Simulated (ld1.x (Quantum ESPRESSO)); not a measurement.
# Building the RRKJ potential for bismuth (Bi) (PBE, scalar-relativistic).

The input file (ld1.x (Quantum ESPRESSO) 7.5):

```
&input
   title='Bi', zed=83., rel=1, dft='PBE', iswitch=3,
   config='[Xe] 4f14 5d10 6s2 6p2.75',
   nld=2, rlderiv=2.05, eminld=-3.0, emaxld=5.0, deld=0.02
 /
 &inputp
   pseudotype=2, tm=.false., lloc=-1, rcloc=1.85,
   nlcc=.true., new_core_ps=.true.,
   file_pseudopw='Bi.UPF', file_wfcaegen='ae.wfc', file_wfcncgen='nc.wfc', file_beta='beta', file_chi='chi'
 /
2
6S  1  0   2.00   0.00  1.85  1.85  0.0
6P  2  1   2.75   0.00  1.90  1.90  0.0
 &test
   configts(1)='6s2 6p2.75'
 /
```

Command:

```bash
ld1.x < Bi.in > Bi.out
```

Output (shortened: banner, matrices, multipoles, cross overlaps and the repeated all-electron block are left out):

```
[... start of the log left out ...]
     s(4S/4S) =  1.000000  <r> =   0.3770  <r2> =    0.1603  r(max) =   0.3565
     s(4P/4P) =  1.000000  <r> =   0.4026  <r2> =    0.1841  r(max) =   0.3748
     s(3D/3D) =  1.000000  <r> =   0.1575  <r2> =    0.0290  r(max) =   0.1295
     s(5S/5S) =  1.000000  <r> =   0.8309  <r2> =    0.7730  r(max) =   0.7739
     s(5P/5P) =  1.000000  <r> =   0.9481  <r2> =    1.0130  r(max) =   0.8553
     s(4D/4D) =  1.000000  <r> =   0.4225  <r2> =    0.2059  r(max) =   0.3795
     s(4F/4F) =  1.000000  <r> =   0.4410  <r2> =    0.2321  r(max) =   0.3434
     s(5D/5D) =  1.000000  <r> =   1.2340  <r2> =    1.7636  r(max) =   1.0316
     s(6S/6S) =  1.000000  <r> =   2.1609  <r2> =    5.2827  r(max) =   1.8564
     s(6P/6P) =  1.000000  <r> =   2.9838  <r2> =   10.2696  r(max) =   2.4441

     ------------------------ End of All-electron run ------------------------

     --------------------- Generating NC pseudopotential ---------------------

      Generating local potential from pseudized AE potential:
      Matching radius rcloc =   1.8500

      Local pseudo, rcloc= 1.833 Estimated cut-off energy=     7.43 Ry

      Computing core charge for nlcc:

       r > 1.77 : true rho core
      Core charge pseudized with two Bessel functions
      Integrated core pseudo-charge :  16.58

      Wfc   6S  rcut= 1.833  Estimated cut-off energy=       36.59 Ry
     l=   0 Node at 0.70904193
      This function has    1 nodes for 0 < r <    1.833

 %%%%%%%%%%%%%%%%%%%%%%%%%%%%%%%%%%%%%%%%%%%%%%%%%%%%%%%%%%%%%%%%%%%%%%%%%%%%%%
     Error in routine compute_phi (1):
     phi has nodes before r_c
 %%%%%%%%%%%%%%%%%%%%%%%%%%%%%%%%%%%%%%%%%%%%%%%%%%%%%%%%%%%%%%%%%%%%%%%%%%%%%%

     stopping ...
```

The run stopped because the RRKJ expansion in Bessel functions gave a pseudo-wave with a node inside its radius.

The run took about 0.13 s on one core of a shared server CPU.
